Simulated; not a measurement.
A set of 12 reactions (ligand exchange), with CCSD(T)/CBS values in kJ/mol:

```
                                                                           reaction      ΔE
                       `[CH3][AlH][CH2]CCl` + `C[SeH]` → `[CH3][AlH][Se]C` + `CCCl`  -134.5
                               `CCB(O)O` + `[SiH3][TeH]` → `OB(O)[Te][SiH3]` + `CC`   -41.2
                                               `BB(N)O` + H₂Te → `NB(O)[TeH]` + BH₃   -62.2
                                `[F][InH][I]` + `CC(C)N` → `CC(C)[NH][InH][F]` + HI   124.4
     `F[SiH2][SnH]1[CH2][S]1` + `NC[SiH3]` → `F[SiH2]NC[SiH3]` + `[CH2]1[S][SnH2]1`   -37.4
                          `FC[SiH2][NH][AlH2]` + HBr → `FC[SiH2]Br` + `[NH2][AlH2]`   -15.3
                        `[SiH3]C[SiH2]Br` + `C=CNC` → `C=CN(C)[SiH3]` + `C[SiH2]Br`   -53.3
          `O[SiH](O)[O][AlH2]` + `[OH][GeH3]` → `O[SiH](O)[O][GeH3]` + `[OH][AlH2]`     3.5
`[F][GeH2][SiH2][SiH3]` + `CO[SiH](O)Br` → `CO[SiH](Br)O[SiH3]` + `[F][GeH2][SiH3]`   -94.9
                                  `OB(Cl)O[SiH3]` + CH₃NH₂ → `CN[SiH3]` + `OB(O)Cl`    44.8
                                                    `CBBN` + `CCO` → `CBOCC` + `BN`  -182.0
         `FBN[CH2][SnH3]` + `[NH2][GeH2][OH]` → `[NH2][GeH2][O]BF` + `N[CH2][SnH3]`   -21.7
```

Program: an electronic-structure code. Geometries: PBE0-D4/def2-TZVP. ΔE: electronic, gas phase. CCSD(T)/CBS adds triple-zeta CCSD(T) − MP2 to the extrapolated MP2 energy (def2 sets, frozen cores). This one scheme is used for every species. Functionals use def2-TZVPP. B3LYP here is the variant with VWN-RPA as its local correlation; programs differ in this. Elements past krypton have def2 core potentials. For Br, Ge, I, In, Se, Sn, Te outer-core shells are correlated without core-valence functions, which leaves a few kJ/mol of doubt a bond. Scalar relativity is left out up to krypton. One conformer a species, not always the lowest. Close contacts that the SMILES don't draw, and that count in the energies: Al···F 2.01 Å in `FC[SiH2][NH][AlH2]`.

Problem. Give the mean, mean absolute and largest difference (level minus CCSD(T)/CBS, kJ/mol) for: r2SCAN-D4, B3LYP-D4, ωB97M-V, B2PLYP, r2SCAN, PBE0, MP2/def2-TZVPP, SCS-MP2/def2-TZVPP, CCSD/def2-TZVPP, CCSD(T)/def2-TZVPP, HF/def2-QZVPP, MP2/def2-QZVPP, HF/CBS(def2), MP2/CBS(def2). (Estimate.)

Solution. Computed: 
```
             level  mean  mean absolute  largest
         r2SCAN-D4   2.3            2.9      8.8
          B3LYP-D4   0.7            1.8      6.3
           ωB97M-V   0.5            3.4     -7.5
            B2PLYP  -0.2            2.8     -5.9
            r2SCAN   2.6            3.4      9.1
              PBE0   4.8            7.9     19.5
    MP2/def2-TZVPP  -3.8            3.8     -9.4
SCS-MP2/def2-TZVPP  -3.2            3.5    -11.8
   CCSD/def2-TZVPP   0.0            3.0     -6.5
CCSD(T)/def2-TZVPP  -0.4            2.7     -6.2
     HF/def2-QZVPP  -0.9           11.9     35.1
    MP2/def2-QZVPP  -3.6            3.7    -11.6
      HF/CBS(def2)  -0.9           12.0     35.1
     MP2/CBS(def2)  -3.4            4.4    -13.4
```

The largest T1 diagnostic in the set is 0.015, for `CC(C)[NH][InH][F]` (customary mark 0.02).

CCSD(T)/CBS is a level of theory with its own doubt, and the functionals carry their triple-zeta basis error, so these figures describe this set and don't rank the functionals.

Wall times of runs on species here (2 to 15 atoms): PBE0-D4/def2-TZVPP single point (48 runs), 0.25 to 10 s each on 2 to 4 threads, plus one NVIDIA H100 GPU for 2 of the runs; r2SCAN-D4/def2-TZVPP single point (48 runs), 0.6 to 17 s each on 2 to 4 threads, plus one NVIDIA H100 GPU for 2 of the runs; wB97M-V/def2-TZVPP single point (48 runs), 0.95 to 30 s each on 2 to 4 threads, plus one NVIDIA H100 GPU for 2 of the runs; MP2/def2-QZVPP single point (39 runs), 4.9 to 55 s each on 2 to 4 threads, plus one NVIDIA H100 GPU for 4 of the runs; PBE0-D4/def2-TZVP relaxation (48 runs), 1.4 s to 3.2 min each on 2 to 4 threads, plus one NVIDIA H100 GPU for 4 of the runs; PBE0-D4/def2-TZVP vibrational analysis (38 runs), 1.5 s to 5 min each on 2 to 4 threads. They ran on various AMD EPYC, Arm Neoverse and Intel Xeon processors (where recorded). Some hosts and some GPUs were shared, so the times are rough. The program was a development build.
